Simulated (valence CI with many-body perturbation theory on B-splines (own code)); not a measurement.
E1 line list for Ds⁹⁶⁺

Calculated by relativistic CI+MBPT: four valence electrons over a frozen Dirac-Fock core [Ne], radial functions for each j: 11 s, 11 p, 9 d, 7 f, 5 g, 2 h, 1 i, with the one-electron correlation potential Σ1 (screened to all orders), the two-electron term Σ2, the three-electron term Σ3, Breit, model QED; selected single and double excitations, second order for the rest (own B-spline code, finite nucleus).

The last digits are not significant, and no measured levels were compared; by estimate large intervals hold to a few tenths of a per cent, small ones and those within an open d or f shell to about a per cent.

Lines 1 to 50 of 279 in falling wavelength, among levels below 6852.5 eV, chosen from the strongest by gf and those to the six lowest levels. Wavelengths and rates use the calculated energies. Electric multipoles are in the length gauge, E1 and E2 with the static RPA response of the core. Weak lines are less certain than strong ones. Lines between different terms over intervals too small for the method are left out, as are lines whose strength nearly cancels. The highest levels of a list are the least certain.

Levels are named by their leading jj configuration (3d3/2^4 stands for four electrons in 3d with j = 3/2), which in mixed levels can hold well under half, so a name can repeat and another be missing. Letters in brackets count levels of one name in rising energy.

```
λ vac (Å)                           Upper                           Lower   A (s⁻¹)  log gf  Branch %
    45.91          (3s 3p1/2 3d3/2^2) J=3  (3s 3p1/2 3p3/2 3d3/2) J=2 [e]  1.47e+10   -1.49       0.9
    45.90      (3s 3p1/2 3p3/2 3d3/2) J=4          (3s^2 3p3/2 3d3/2) J=3  2.60e+10   -1.13       8.5
    42.05  (3s 3p1/2 3p3/2 3d5/2) J=4 [b]          (3s^2 3p3/2 3d5/2) J=3  1.59e+10   -1.42       0.2
    41.21  (3s 3p1/2 3p3/2 3d3/2) J=1 [c]          (3s^2 3p3/2 3d3/2) J=1  3.58e+10   -1.56       0.0
    41.11      (3s 3p1/2 3d3/2^2) J=2 [b]  (3s 3p1/2 3p3/2 3d3/2) J=2 [f]  2.53e+10   -1.49       0.0
    40.87  (3s 3p1/2 3p3/2 3d3/2) J=3 [a]      (3s 3p1/2 3p3/2^2) J=2 [b]  1.56e+10   -1.56       0.4
    40.70      (3s 3p1/2 3p3/2 3d5/2) J=5          (3s^2 3p3/2 3d5/2) J=4  5.13e+10   -0.85      78.6
    40.27          (3s 3p1/2 3p3/2^2) J=3              (3s^2 3p3/2^2) J=2  4.42e+10   -1.12       0.3
    39.76  (3s 3p1/2 3p3/2 3d5/2) J=4 [c]          (3s^2 3p3/2 3d5/2) J=3  3.91e+10   -1.08       0.1
    39.63          (3s 3p1/2^2 3p3/2) J=2          (3s^2 3p1/2 3p3/2) J=2  3.28e+10   -1.41      40.9
    39.22  (3s 3p1/2 3p3/2 3d5/2) J=3 [b]          (3s^2 3p3/2 3d5/2) J=2  5.42e+10   -1.06       0.4
    39.22  (3s 3p1/2 3p3/2 3d5/2) J=2 [c]          (3s^2 3p3/2 3d5/2) J=1  3.25e+10   -1.43       0.2
    38.73  (3s 3p1/2 3p3/2 3d5/2) J=1 [c]          (3s^2 3p3/2 3d5/2) J=1  5.56e+10   -1.43       0.5
    38.63  (3s 3p1/2 3p3/2 3d3/2) J=3 [c]          (3s^2 3p3/2 3d3/2) J=3  5.77e+10   -1.04       0.0
    38.50          (3s 3p1/2^2 3d5/2) J=3          (3s^2 3p1/2 3d5/2) J=3  4.65e+10   -1.14       1.7
    38.16       (3p1/2^2 3p3/2 3d3/2) J=1  (3s 3p1/2 3p3/2 3d3/2) J=1 [c]  6.41e+10   -1.38       0.2
    38.08          (3s 3p1/2^2 3p3/2) J=2          (3s^2 3p1/2 3p3/2) J=1  4.69e+10   -1.29      58.4
    37.92          (3s 3p1/2^2 3d5/2) J=3          (3s^2 3p1/2 3d5/2) J=2  7.09e+10   -0.97       2.6
    37.55  (3s 3p1/2 3p3/2 3d3/2) J=2 [b]      (3s 3p1/2 3p3/2^2) J=1 [a]  4.06e+10   -1.37       0.1
    37.44  (3s 3p1/2 3p3/2 3d5/2) J=2 [b]          (3s^2 3p3/2 3d5/2) J=2  4.78e+10   -1.30       0.2
    37.42       (3p1/2^2 3p3/2 3d3/2) J=2  (3s 3p1/2 3p3/2 3d3/2) J=3 [b]  4.41e+10   -1.33       0.1
    37.03          (3s 3p1/2^2 3d3/2) J=1          (3s^2 3p1/2 3d3/2) J=2  8.94e+10   -1.26      60.1
    37.00       (3p1/2^2 3p3/2 3d3/2) J=3  (3s 3p1/2 3p3/2 3d3/2) J=2 [d]  3.14e+10   -1.35       0.0
    36.90  (3s 3p1/2 3p3/2 3d5/2) J=2 [c]          (3s^2 3p3/2 3d5/2) J=3  4.74e+10   -1.32       0.3
    36.87  (3s 3p1/2 3p3/2 3d3/2) J=2 [b]      (3s 3p1/2 3p3/2^2) J=2 [b]  4.38e+10   -1.35       0.1
    36.66  (3s 3p1/2 3p3/2 3d5/2) J=2 [d]          (3s^2 3p3/2 3d5/2) J=1  3.86e+10   -1.41       0.0
    36.57  (3s 3p1/2 3p3/2 3d5/2) J=3 [d]          (3s^2 3p3/2 3d5/2) J=3  5.33e+10   -1.13       0.1
    36.57      (3s 3p1/2 3p3/2^2) J=2 [b]              (3s^2 3p3/2^2) J=2  6.81e+10   -1.17       0.1
    36.51          (3s 3p1/2^2 3d3/2) J=1          (3s 3p1/2^2 3p3/2) J=1  3.85e+10   -1.64      25.9
    36.15  (3s 3p1/2 3p3/2 3d5/2) J=4 [b]          (3s^2 3p3/2 3d5/2) J=4  3.07e+10   -1.27       0.3
    35.92      (3s 3p1/2 3p3/2^2) J=1 [a]              (3s^2 3p3/2^2) J=2  5.74e+10   -1.48       0.2
    35.84          (3s 3p1/2 3d3/2^2) J=3  (3s 3p1/2 3p3/2 3d3/2) J=2 [c]  2.68e+10   -1.44       1.6
    35.74          (3s 3p1/2^2 3p3/2) J=1          (3s^2 3p1/2 3p3/2) J=2  9.79e+10   -1.25       0.5
    35.73       (3p1/2^2 3p3/2 3d3/2) J=1           (3p1/2^2 3p3/2^2) J=0  5.06e+10   -1.54       0.2
    35.72       (3p1/2^2 3p3/2 3d3/2) J=3  (3s 3p1/2 3p3/2 3d3/2) J=3 [c]  7.42e+10   -1.00       0.1
    35.63          (3s 3p1/2^2 3d5/2) J=2          (3s^2 3p1/2 3d5/2) J=3  1.05e+11   -1.00       3.6
    35.59          (3s 3p1/2^2 3d3/2) J=2          (3s^2 3p1/2 3d3/2) J=2  8.14e+10   -1.11      45.6
    35.49  (3s 3p1/2 3p3/2 3d3/2) J=1 [d]          (3s^2 3p3/2 3d3/2) J=2  4.78e+10   -1.57       0.0
    35.46       (3p1/2^2 3p3/2 3d3/2) J=2  (3s 3p1/2 3p3/2 3d3/2) J=2 [c]  7.94e+10   -1.13       0.2
    35.25          (3s^2 3p1/2 3d3/2) J=2          (3s^2 3p1/2 3p3/2) J=2  3.28e+10   -1.51      99.8
    35.18  (3s 3p1/2 3p3/2 3d3/2) J=2 [c]      (3s 3p1/2 3p3/2^2) J=2 [b]  6.78e+10   -1.20       0.1
    35.10          (3s 3p1/2^2 3d3/2) J=2          (3s 3p1/2^2 3p3/2) J=1  2.92e+10   -1.57      16.4
    34.92           (3p1/2^2 3d3/2^2) J=2       (3p1/2^2 3p3/2 3d3/2) J=1  4.83e+10   -1.36       6.8
    34.76      (3s 3p1/2 3d3/2^2) J=2 [a]  (3s 3p1/2 3p3/2 3d3/2) J=3 [a]  4.37e+10   -1.40       0.7
    34.71           (3p1/2^2 3p3/2^2) J=0      (3s 3p1/2 3p3/2^2) J=1 [a]  2.06e+11   -1.43       0.5
    34.69  (3s 3p1/2 3p3/2 3d5/2) J=3 [c]          (3s^2 3p3/2 3d5/2) J=4  7.77e+10   -1.01       0.1
    34.62  (3s 3p1/2 3p3/2 3d5/2) J=2 [d]          (3s^2 3p3/2 3d5/2) J=3  3.42e+10   -1.51       0.0
    34.48          (3s 3p1/2^2 3p3/2) J=1          (3s^2 3p1/2 3p3/2) J=1  4.27e+10   -1.64       0.2
    34.44  (3s 3p1/2 3p3/2 3d5/2) J=4 [c]          (3s^2 3p3/2 3d5/2) J=4  4.12e+10   -1.18       0.1
    34.12           (3p1/2^2 3d3/2^2) J=2       (3p1/2^2 3p3/2 3d3/2) J=2  1.11e+11   -1.01      15.7
```

(1) How does gf follow from A for the line at 40.87 Å?

Results:

(1) gf = 1.4992 × (2J+1)_upper × A / σ², with σ = 2446488 cm⁻¹ and 2J+1 = 7: gf = 0.0273.

Time and hardware: the run behind this took 5 min of wall time on one thread of AMD EPYC 7R43 (Zen 3). The host was shared, so the time is rough.
